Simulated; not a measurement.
Geometry optimisation, RKS PBE-D4/STO-3G.

input.yaml

```yaml
crystal:
  periodic: [false, false, false]
  atoms:
    - { symbol: C, position_ang: [-3.9022, 1.2062, 1.4316] }
    - { symbol: C, position_ang: [-2.7569, 1.1732, 1.4204] }
    - { symbol: S, position_ang: [-1.0991, 1.0727, 1.4197] }
    - { symbol: C, position_ang: [-0.7094, 0.9866, -0.3567] }
    - { symbol: S, position_ang: [0.9854, 0.8517, -0.7768] }
    - { symbol: C, position_ang: [1.2901, -0.8505, -0.2667] }
    - { symbol: C, position_ang: [2.7364, -1.2604, -0.6292] }
    - { symbol: H, position_ang: [-3.19753, 2.13226, 1.1481] }
    - { symbol: H, position_ang: [-1.1662, 1.9032, -0.7794] }
    - { symbol: H, position_ang: [-1.3134, 0.1239, -0.7617] }
    - { symbol: H, position_ang: [0.5716, -1.5223, -0.7588] }
    - { symbol: H, position_ang: [1.1699, -0.9665, 0.8308] }
    - { symbol: H, position_ang: [3.399, -0.6107, -0.1353] }
    - { symbol: H, position_ang: [2.8682, -2.2894, -0.321] }
    - { symbol: H, position_ang: [2.8798, -1.2055, -1.7086] }
basis:
  gaussian: { orbitals: STO-3G }
hamiltonian:
  xc: pbe
  dispersion: d4
relax:
  f_tol: 0.02
  max_steps: 50
output:
  orbitals: {}
```

Command:

```bash
$ dft run input.yaml --threads 1 --pin off --max-ram 2048MiB --backend cpu --events-out ev --progress --plain --runs-dir out
```

**Question.** Where does it end, and by what steps?

**Answer.** The run ended unconverged. The force dipped under the threshold on the way, but the program's further checks kept it going. Limits of this set-up: minimal basis. After 49 steps the energy has fallen by 5.251 eV; H8 moved furthest, 2.96 Å. The start is strongly strained (largest force component 21 eV/Å), so its close contacts needn't be bonds. Parted: C2–H8.

```json
{"step": "0", "energy less start (eV)": "0.0000", "largest force component (eV/Å)": "21.092", "accepted": "yes"}
{"step": "2", "energy less start (eV)": "-2.6059", "largest force component (eV/Å)": "0.741", "accepted": "yes"}
{"step": "4", "energy less start (eV)": "-2.8558", "largest force component (eV/Å)": "2.475", "accepted": "yes"}
{"step": "6", "energy less start (eV)": "-3.7531", "largest force component (eV/Å)": "2.756", "accepted": "yes"}
{"step": "8", "energy less start (eV)": "-4.7108", "largest force component (eV/Å)": "2.044", "accepted": "yes"}
{"step": "10", "energy less start (eV)": "-5.1072", "largest force component (eV/Å)": "1.305", "accepted": "yes"}
{"step": "12", "energy less start (eV)": "-5.1563", "largest force component (eV/Å)": "1.047", "accepted": "no"}
{"step": "14", "energy less start (eV)": "-5.1795", "largest force component (eV/Å)": "0.145", "accepted": "yes"}
{"step": "16", "energy less start (eV)": "-5.1867", "largest force component (eV/Å)": "0.192", "accepted": "yes"}
{"step": "18", "energy less start (eV)": "-5.1923", "largest force component (eV/Å)": "0.094", "accepted": "yes"}
{"step": "20", "energy less start (eV)": "-5.1954", "largest force component (eV/Å)": "0.135", "accepted": "yes"}
{"step": "22", "energy less start (eV)": "-5.1980", "largest force component (eV/Å)": "0.364", "accepted": "yes"}
{"step": "24", "energy less start (eV)": "-5.2002", "largest force component (eV/Å)": "0.011", "accepted": "yes"}
{"step": "26", "energy less start (eV)": "-5.2018", "largest force component (eV/Å)": "0.306", "accepted": "yes"}
{"step": "28", "energy less start (eV)": "-5.2033", "largest force component (eV/Å)": "0.095", "accepted": "no"}
{"step": "30", "energy less start (eV)": "-5.2038", "largest force component (eV/Å)": "0.028", "accepted": "yes"}
{"step": "32", "energy less start (eV)": "-5.2048", "largest force component (eV/Å)": "0.314", "accepted": "no"}
{"step": "34", "energy less start (eV)": "-5.2071", "largest force component (eV/Å)": "0.091", "accepted": "yes"}
{"step": "36", "energy less start (eV)": "-5.2090", "largest force component (eV/Å)": "0.190", "accepted": "yes"}
{"step": "38", "energy less start (eV)": "-5.2137", "largest force component (eV/Å)": "0.211", "accepted": "yes"}
{"step": "40", "energy less start (eV)": "-5.2188", "largest force component (eV/Å)": "0.275", "accepted": "yes"}
{"step": "42", "energy less start (eV)": "-5.2304", "largest force component (eV/Å)": "0.137", "accepted": "yes"}
{"step": "44", "energy less start (eV)": "-5.2387", "largest force component (eV/Å)": "0.444", "accepted": "yes"}
{"step": "46", "energy less start (eV)": "-5.2448", "largest force component (eV/Å)": "0.137", "accepted": "yes"}
{"step": "48", "energy less start (eV)": "-5.2501", "largest force component (eV/Å)": "0.123", "accepted": "yes"}
{"step": "49", "energy less start (eV)": "-5.2512", "largest force component (eV/Å)": "0.098", "accepted": "yes"}
```

```xyz
15
Properties=species:S:1:pos:R:3
C -2.441 0.136 1.634
C -1.773 1.079 1.239
S -0.887 2.463 0.741
C -0.305 1.834 -0.935
S 1.313 1.004 -1.024
C 0.813 -0.586 -0.241
C 2.023 -1.555 -0.187
H -3.034 -0.704 1.984
H -0.232 2.740 -1.572
H -1.115 1.192 -1.342
H -0.018 -1.052 -0.816
H 0.434 -0.401 0.788
H 2.855 -1.116 0.397
H 1.727 -2.506 0.294
H 2.395 -1.782 -1.205
```

Run time: 3.3 min on 1 thread of Arm Neoverse V1, on a shared host, peak memory 0.12 GiB.
